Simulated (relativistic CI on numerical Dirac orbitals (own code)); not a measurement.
Calculated levels, Db XL

Method of calculation: Dirac-Coulomb-Breit CI, separate exchange-only KLI orbitals for each configuration, QED by a radiative potential, unscaled Slater integrals (own radial code, finite nucleus).

CI space (outside the closed core [Kr] 4d10): 4f14 5s2 5p4, 4f14 5s 5p5, 4f14 5s2 5p3 5d, 4f14 5p6, 4f14 5s2 5p3 5f, 4f14 5s 5p4 5d, 4f14 5s2 5p3 5g, 4f14 5s 5p4 5f, 4f14 5s2 5p2 5d 5f, 4f13 5s2 5p5, 4f14 5p5 5d, 4f14 5s 5p4 5g, 4f14 5s 5p3 5d2, 4f14 5s2 5p3 6s, 4f14 5s2 5p3 6p, 4f14 5p5 5f, 4f14 5s2 5p2 5f 6s, 4f14 5p5 6s, 4f14 5s 5p3 5d 6s, 4f14 5s 5p4 6s, 4f13 5s2 5p4 5d, 4f14 5s2 5p3 6d, 4f14 5s2 5p2 5d2, 4f14 5s2 5p 5d3, 4f14 5s2 5p 5d2 5f, 4f14 5s 5p2 5d3, 4f14 5s2 5p 5d2 5g, 4f14 5s 5p2 5d2 5f, 4f14 5p4 5d2, 4f14 5p3 5d3, 4f14 5p3 5d2 5f, 4f14 5p3 5d2 5g, 4f14 5s2 5p2 6s2, 4f14 5s2 5p 5d 6s2, 4f14 5s2 5p 5f 6s2, 4f14 5s 5p2 5d 6s2, 4f14 5s2 5p 5g 6s2, 4f14 5s 5p2 5f 6s2. Double excitations out of closed p, d and f shells are left out; levels of such configurations are missing from the list, as are those of other unlisted configurations, and high levels can miss mixing partners. These lack a partner that the ground configuration has and come out too high: 4f13 5s2 5p4 5d, 4f14 5s 5p4 5g, 4f14 5s2 5p3 6s, 4f14 5s2 5p3 6p, 4f14 5s 5p4 6s.

The lowest level is 4f14 5s2 5p4 3P_2, with 68 % of that term; Hund's rules for 4f14 5s2 5p4 give 3P with J = 2, in agreement.

| No. | Configuration | Term | J | E (10³ cm⁻¹) | % | Next component (%) | Landé g |
| --- | --- | --- | --- | --- | --- | --- | --- |
| 1 | 4f14 5s2 5p4 | 3P | 2 | 0.0 | 68 | 32 1D | 1.336 |
| 2 | 4f14 5s2 5p4 | 1S | 0 | 59.5 | 65 | 35 3P |  |
| 3 | 5p3(2P°) 5d | 3D° | 2 | 1160.8 | 32 | 30 3F° | 1.046 |
| 4 | 5p3(2P°) 5d | 3P° | 0 | 1178.3 | 63 | 25 5D° |  |
| 5 | 5p3(2P°) 5d | 3D° | 1 | 1185.3 | 33 | 28 3P° | 1.112 |
| 6 | 5p3(2P°) 5d | 3F° | 3 | 1186.7 | 28 | 21 3G° | 1.093 |
| 7 | 4f14 5s2 5p4 | 3P | 1 | 1350.4 | 99 |  | 1.498 |
| 8 | 4f14 5s2 5p4 | 1D | 2 | 1377.8 | 67 | 32 3P | 1.156 |
| 9 | 5p3(2P°) 5d | 3F° | 4 | 1404.9 | 51 | 25 5D° | 1.255 |
| 10 | 5p3(2D°) 5d | 3D° | 2 | 1434.4 | 34 | 29 3P° | 1.241 |
| 11 | 5p3(2P°) 5d | 3D° | 3 | 1505.3 | 43 | 20 1F° | 1.208 |
| 12 | 5p3(4S°) 5d | 3D° | 1 | 1527.7 | 35 | 29 3P° | 1.055 |
| 13 | 4f14 5s 5p5 | 3P° | 2 | 2149.0 | 93 | 3 4f14 5s2 5p3 5d 3P° | 1.488 |
| 14 | 4f14 5s 5p5 | 1P° | 1 | 2233.1 | 55 | 35 3P° | 1.176 |
| 15 | 5p2(1S) 5d2(3F) | 3F | 2 | 2353.2 | 40 | 22 5G | 0.769 |
| 16 | 5p2(3P) 5d2(1S) | 3P | 0 | 2415.4 | 58 | 27 5D |  |
| 17 | 5p3(2D°) 5d | 3F° | 2 | 2481.5 | 44 | 29 5D° | 1.038 |
| 18 | 5p3(2D°) 5d | 3D° | 1 | 2481.8 | 44 | 43 5D° | 1.009 |
| 19 | 5p3(4S°) 5d | 5D° | 0 | 2487.2 | 54 | 25 1S° |  |
| 20 | 5p3(2D°) 5d | 3G° | 3 | 2506.3 | 33 | 29 3F° | 1.080 |
| 21 | 5p3(2D°) 5d | 3G° | 4 | 2530.7 | 50 | 37 1G° | 1.052 |
| 22 | 5p3(2P°) 5d | 3F° | 2 | 2568.9 | 66 | 23 1D° | 0.817 |
| 23 | 5p3(2D°) 5d | 3D° | 3 | 2616.6 | 40 | 23 1F° | 1.187 |
| 24 | 5p3(2D°) 5d | 3P° | 2 | 2622.7 | 33 | 30 3D° | 1.255 |
| 25 | 5p2(1S) 5d2(3F) | 3F | 3 | 2624.2 | 32 | 21 5G | 1.081 |
| 26 | 5p3(2D°) 5d | 3P° | 1 | 2630.0 | 37 | 35 3S° | 1.518 |
| 27 | 5p2(1S) 5d2(1G) | 1G | 4 | 2647.5 | 24 | 21 3F | 1.051 |
| 28 | 5p2(1S) 5d2(3P) | 3P | 2 | 2650.3 | 22 | 19 3F | 1.164 |
| 29 | 5p2(1S) 5d2(3P) | 3P | 1 | 2664.0 | 37 | 32 5D | 1.514 |
| 30 | 5p3(2P°) 5d | 3D° | 1 | 2680.5 | 46 | 35 1P° | 0.864 |
| 31 | 5p3(2D°) 5d | 3D° | 3 | 2717.6 | 53 | 24 5D° | 1.310 |
| 32 | 5p3(4S°) 5d | 5D° | 4 | 2718.1 | 53 | 21 3G° | 1.305 |
| 33 | 4f14 5s2 5p4 | 3P | 0 | 2751.5 | 64 | 35 1S |  |
| 34 | 5p3(2D°) 5d | 3F° | 4 | 2753.9 | 71 | 27 1G° | 1.181 |
| 35 | 5p3(2D°) 5d | 3G° | 5 | 2763.2 | 99 |  | 1.196 |
| 36 | 5p3(4S°) 5d | 3D° | 1 | 2771.1 | 43 | 26 1P° | 0.933 |
| 37 | 5p3(2D°) 5d | 1S° | 0 | 2775.8 | 52 | 46 3P° |  |
| 38 | 5p3(2P°) 5d | 3D° | 2 | 2817.7 | 42 | 41 3P° | 1.288 |
| 39 | 5p3(2P°) 5d | 1F° | 3 | 2837.2 | 37 | 33 3F° | 1.120 |
| 40 | 5p3(4S°) 5d | 3D° | 2 | 2869.5 | 43 | 23 1D° | 1.091 |
| 41 | 5p3(2D°) 5d | 3S° | 1 | 2876.0 | 38 | 30 1P° | 1.331 |
| 42 | 5p2(1S) 5d2(3F) | 3F | 4 | 2887.6 | 26 | 11 3G | 1.198 |
| 43 | 5p3(2D°) 5f | 3G | 3 | 2888.3 | 31 | 31 3F | 0.978 |
| 44 | 5p3(2D°) 5d | 1F° | 3 | 2903.6 | 47 | 25 3D° | 1.095 |
| 45 | 5p3(2P°) 5f | 3F | 2 | 2904.1 | 33 | 14 5F | 0.992 |
| 46 | 5p3(2D°) 5d | 3P° | 2 | 2912.3 | 44 | 34 1D° | 1.258 |
| 47 | 5p3(2P°) 5f | 3D | 1 | 2922.2 | 56 | 24 5F | 0.481 |
| 48 | 5p3(2P°) 5f | 3G | 4 | 2929.9 | 28 | 21 3F | 1.118 |
| 49 | 5p3(2P°) 5f | 3D | 2 | 2942.2 | 15 | 13 4f14 5s2 5p2 5d2 3P | 1.155 |
| 50 | 5p3(2P°) 5f | 3G | 5 | 2974.4 | 50 | 24 5F | 1.204 |
| 51 | 5p3(2P°) 5f | 3D | 3 | 2980.3 | 32 | 32 3F | 1.163 |
| 52 | 5p2(3P) 5d2(1S) | 3P | 0 | 3009.2 | 61 | 22 1S |  |
| 53 | 5p3(4S°) 5f | 3F | 2 | 3055.0 | 26 | 25 1D | 1.018 |
| 54 | 5p3(2P°) 5f | 3F | 4 | 3061.2 | 31 | 22 1G | 1.098 |
| 55 | 5s 5p4(3P)<4P> 5d | 5D | 2 | 3259.0 | 35 | 24 3D | 1.420 |
| 56 | 5s 5p4(3P)<4P> 5d | 5P | 1 | 3272.0 | 37 | 22 5D | 1.737 |
| 57 | 5s 5p4(3P)<4P> 5d | 5D | 3 | 3287.1 | 36 | 18 3D | 1.334 |
| 58 | 5s 5p4(3P)<4P> 5d | 3F | 4 | 3319.5 | 35 | 27 5F | 1.234 |
| 59 | 5s 5p4(1S)<2S> 5d | 3D | 1 | 3361.7 | 61 | 11 5P | 0.910 |
| 60 | 5s 5p4(3P)<2P> 5d | 3P | 0 | 3389.6 | 70 | 18 5D |  |
| 61 | 5s 5p4(1S)<2S> 5d | 3D | 2 | 3407.3 | 44 | 20 1D | 1.147 |
| 62 | 5s 5p4(1D)<2D> 5d | 3G | 3 | 3420.8 | 30 | 28 3F | 0.992 |
| 63 | 5s 5p4(3P)<2P> 5d | 3D | 2 | 3422.0 | 29 | 27 3F | 1.020 |
| 64 | 5s 5p4(1S)<2S> 5d | 3D | 1 | 3422.6 | 40 | 19 3P | 0.720 |
| 65 | 5s 5p4(3P)<4P> 5d | 5F | 5 | 3498.4 | 67 | 29 3G | 1.332 |
| 66 | 5s 5p4(3P)<4P> 5d | 3F | 4 | 3507.6 | 47 | 38 5D | 1.328 |
| 67 | 4f14 5s 5p5 | 3P° | 0 | 3509.5 | 91 | 4 4f14 5s2 5p3 5d 3P° |  |
| 68 | 5p3(2P°) 6s | 3P° | 2 | 3536.2 | 48 | 24 5S° | 1.510 |
| 69 | 5p3(2P°) 6s | 1P° | 1 | 3552.0 | 32 | 28 3D° | 1.174 |
| 70 | 5s 5p4(3P)<4P> 5d | 3P | 0 | 3578.1 | 62 | 27 1S |  |

Energies count from the lowest computed level; ° marks odd parity. Percentages are summed over parent terms; the parents shown are those of the largest component, closed shells are left out there, and <> holds an intermediate term.

The mean weight of the leading LS term, summed over parents, in these 70 levels is 47 %, and that of the leading jj configuration (from the same eigenvectors) 93 %, so jj coupling describes them better and the LS labels are nominal.

At this charge energies of transitions that change n are usually good to better than 1 %, and those within a shell (Δn = 0) to a few per cent.

LS names give the leading component of a level, which can be under half, so a name can repeat, a term be missing and a line seem to break the LS rules.

The calculation behind this needed 27 s (wall time) on one thread of Arm Neoverse N1. The host was shared, so the time is rough.
